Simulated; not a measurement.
C₂H₄AuNS⁻, that is Au(NCMe)(SH) with one electron more. Total charge -1; doublet. Geometry PBE-D4/def2-SVP, that of the neutral singlet.

Cartesian coordinates in Å:
```
Au 1.655 1.365 -0.649
N 0.113 0.169 -0.165
C -0.782 -0.530 0.117
C -1.893 -1.396 0.459
H -2.601 -1.461 -0.391
H -2.435 -1.000 1.342
H -1.528 -2.417 0.695
S 3.363 2.733 -1.268
H 4.109 2.537 -0.140
```

In the def2 sets Au takes a core potential; there is no spin–orbit coupling. At PBE-D4/def2-TZVPD, r2SCAN-D4/def2-TZVPD, PBE0-D4/def2-TZVPD the highest occupied level of the charge -1 doublet lies above zero (up to 1.81 eV). By energy differences it is unbound by 0.21 eV (vertical, against the charge 0 singlet, at PBE-D4/def2-TZVPD) and held by the finite basis.

Estimate the α-spin orbital energies around the gap (eV) with PBE-D4/def2-TZVPD, r2SCAN-D4/def2-TZVPD, PBE0-D4/def2-TZVPD.


```tsv
orbital	PBE-D4/def2-TZVPD	r2SCAN-D4/def2-TZVPD	PBE0-D4/def2-TZVPD
HOMO−5	-3.65	-4.07	-5.47
HOMO−4	-3.63	-4.06	-5.47
HOMO−3	-3.55	-3.90	-5.13
HOMO−2	-3.00	-3.32	-4.25
HOMO−1	-1.84	-2.13	-3.13
HOMO	1.81	1.74	1.40
LUMO	1.92	2.01	2.63
LUMO+1	2.07	2.15	2.80
LUMO+2	2.34	2.70	2.83
LUMO+3	3.04	3.22	3.42
LUMO+4	3.11	3.41	3.56
LUMO+5	3.32	3.58	3.81
β HOMO	-1.83	-2.12	-3.12
β LUMO	2.04	2.15	2.68
```

Wall-clock times with 9 atoms in the input: PBE-D4/def2-TZVPD single point, 15 s; PBE0-D4/def2-TZVPD single point, 23 s; r2SCAN-D4/def2-TZVPD single point, 32 s. They ran on 4 threads of Intel Xeon Platinum 8581C. Launch command: `dft run in.yaml --threads 4 --pin off --events-out ev --progress --plain --max-ram 3916MiB`. This isn't a like-for-like benchmark. The hosts were shared, and the program was a development build.
